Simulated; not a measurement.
Species: Es2+. Configuration: [Rn] 5f10.75 6f0.25 (fractional occupations, a model configuration). Calculated with a radial shooting solver on a logarithmic mesh with Libxc functionals: scalar-relativistic Kohn-Sham, LDA (Slater exchange, Perdew-Wang correlation), spin-polarised, spherical densities, finite nucleus; open shells are filled with parallel spins first (spin-orbit coupling, left out, can overturn this in heavy ions); Fermi nuclear charge, rms radius 5.85 fm (estimated from 0.836 A^(1/3) + 0.57 fm).

Local quantities along the radius. ELF = 1/(1 + alpha^2) is the electron localisation function; alpha = (tau - tau_W)/tau_unif compares the Pauli kinetic energy density with that of the uniform gas (summed over spins); 4 pi r^2 rho is in e/bohr; -r V(r) is the screened charge that the Kohn-Sham potential of spin up presents (atomic units); r v_xc is r times the local exchange-correlation potential of spin up (hartree bohr). tau is taken from the large components.

| r (bohr) | ELF | alpha | 4 pi r^2 rho | -r V(r) | r v_xc |
|---|---|---|---|---|---|
| 0.001402 | 0.999 | 0.02476 | 48.26 | 97.97 | -0.1729 |
| 0.001977 | 0.999 | 0.03285 | 69.25 | 97.54 | -0.2187 |
| 0.002767 | 0.998 | 0.04688 | 93.99 | 96.96 | -0.2710 |
| 0.003903 | 0.994 | 0.07516 | 120.3 | 96.14 | -0.3300 |
| 0.005461 | 0.982 | 0.1364 | 140.2 | 95.06 | -0.3886 |
| 0.007703 | 0.921 | 0.2937 | 146.6 | 93.58 | -0.4426 |
| 0.01078 | 0.680 | 0.6862 | 137.4 | 91.67 | -0.4849 |
| 0.01508 | 0.369 | 1.309 | 127.4 | 89.19 | -0.5294 |
| 0.02128 | 0.411 | 1.198 | 143.4 | 85.91 | -0.6181 |
| 0.02978 | 0.685 | 0.6789 | 183.9 | 81.85 | -0.7517 |
| 0.042 | 0.716 | 0.6295 | 196.2 | 76.68 | -0.8625 |
| 0.05877 | 0.411 | 1.198 | 163.5 | 70.58 | -0.9097 |
| 0.0829 | 0.472 | 1.058 | 172.0 | 63.23 | -1.040 |
| 0.116 | 0.700 | 0.6541 | 191.3 | 55.10 | -1.208 |
| 0.1636 | 0.367 | 1.312 | 133.4 | 46.11 | -1.208 |
| 0.229 | 0.551 | 0.9033 | 137.9 | 37.03 | -1.371 |
| 0.3204 | 0.678 | 0.6899 | 120.7 | 28.39 | -1.472 |
| 0.452 | 0.296 | 1.542 | 56.53 | 20.73 | -1.298 |
| 0.6325 | 0.622 | 0.7797 | 49.16 | 14.36 | -1.415 |
| 0.8922 | 0.497 | 1.006 | 31.37 | 9.200 | -1.407 |
| 1.248 | 0.476 | 1.050 | 16.93 | 5.848 | -1.310 |
| 1.761 | 0.516 | 0.9689 | 7.458 | 3.945 | -1.140 |
| 2.464 | 0.204 | 1.976 | 1.728 | 3.062 | -0.8197 |
| 3.476 | 0.006 | 13.39 | 0.1686 | 2.584 | -0.4683 |
| 4.864 | 0.001 | 27.10 | 0.04161 | 2.430 | -0.3664 |
| 6.807 | 0.004 | 16.11 | 0.04343 | 2.447 | -0.4236 |
| 9.601 | 0.002 | 23.09 | 0.01781 | 2.369 | -0.3651 |
| 13.44 | 0.000 | 91.56 | 0.001612 | 2.196 | -0.1954 |

On this mesh the ELF has minima near r = 0.018, 0.070, 0.19, 0.45, 1.1 bohr, which separate the shells, and maxima near 0.036 (0.75), 0.12 (0.70), 0.27 (0.70), 0.63 (0.62), 1.5 (0.53).

Self-consistent cycle (total energy in hartree, residual of the potential): 1: -33756.75586, 2e+01; 2: -33776.42769, 1e+01; 3: -33778.13058, 2e+00; 4: -33777.22885, 1e+00; 5: -33777.45148, 3e-01; 6: -33777.47455, 7e-02; 7: -33777.47662, 5e-03; 8: -33777.47670, 6e-03; 9: -33777.47675, 1e-03; 10: -33777.47675, 6e-04; 11: -33777.47675, 3e-05; 12: -33777.47675, 1e-05; 13: -33777.47675, 7e-07; 14: -33777.47675, 1e-08.

Cost: the calculation behind this took 0.46 s of wall time on one thread of Arm Neoverse N1. The host was shared with other jobs, which can slow a run.
